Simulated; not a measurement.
No II, configuration [Rn] 5f14 6d1 (not the ground configuration).

Calculated with a radial shooting solver on a logarithmic mesh with Libxc functionals: Dirac Kohn-Sham, BLYP, spin-unpolarised, spherical densities, point nucleus; open shells are shared between the two j in proportion to 2j + 1.

Energy parts (eV):
part                       energy
total                 -1001738.28
kinetic                1320852.78
electron-nucleus      -2673900.12
Hartree                 367244.66
exchange-correlation    -15935.60

Orbitals (lengths in bohr, moments of r in powers of bohr):
orbital  occ.  eigenvalue (eV)      <r^2>   <1/r>       <r^4>  small-component weight
1s1/2       2        -150017.0  0.0001915   151.4   1.095e-07                1.64e-01
2s1/2       2        -29184.98   0.002774   39.23  0.00001404                3.95e-02
2p1/2       2        -28210.00   0.001864   39.00   7.766e-06                3.96e-02
2p3/2       4        -21708.65   0.003019   25.71  0.00001798                3.18e-02
3s1/2       2        -7599.201    0.01808   14.02   0.0005000                1.37e-02
3p1/2       2        -7160.619    0.01608   13.88   0.0004165                1.37e-02
3p3/2       4        -5622.202    0.02210   10.34   0.0007649                1.14e-02
3d3/2       4        -4966.221    0.01636   10.24   0.0004708                1.13e-02
3d5/2       6        -4676.193    0.01792   9.622   0.0005551                1.07e-02
4s1/2       2        -2047.950    0.08223   5.998    0.009674                5.18e-03
4p1/2       2        -1845.455    0.08105   5.870    0.009616                5.07e-03
4p3/2       4        -1424.099     0.1064   4.662     0.01642                4.18e-03
4d3/2       4        -1114.641     0.1031   4.491     0.01623                3.96e-03
4d5/2       6        -1040.961     0.1107   4.271     0.01864                3.76e-03
4f5/2       6        -633.0983    0.09903   4.038     0.01691                3.42e-03
4f7/2       8        -612.3891     0.1025   3.955     0.01804                3.34e-03
5s1/2       2        -477.3533     0.3327   2.730      0.1545                1.83e-03
5p1/2       2        -393.1881     0.3537   2.611      0.1775                1.72e-03
5p3/2       4        -282.0938     0.4656   2.144      0.3085                1.37e-03
5d3/2       4        -161.5932     0.5579   1.924      0.4673                1.15e-03
5d5/2       6        -145.3473     0.6037   1.833      0.5492                1.07e-03
6s1/2       2         -69.7309      1.632   1.124       3.878                4.37e-04
6p1/2       2         -44.7704      2.057  0.9911       6.445                3.46e-04
6p3/2       4         -28.2991      3.113  0.7793       15.20                2.25e-04
5f5/2       6         -13.0287      1.345   1.301       4.336                5.82e-04
5f7/2       8         -10.6977      1.491   1.252       5.718                5.46e-04
6d3/2     0.4          -6.0592      11.08  0.4291       243.7                6.21e-05
6d5/2     0.6          -5.5000      13.06  0.3927       334.6                5.08e-05

The highest occupied level is 6d5/2 at -5.500 eV. Summed over all electrons, <r^2> = 64.78 bohr^2, which gives a Langevin (diamagnetic) susceptibility term of -51.3 x 10^-6 cm^3/mol. The density falls to 0.001 e/bohr^3 at r = 4.12 bohr.

Cost: the run behind this needed 0.25 s (wall time) on one thread (processor not recorded).
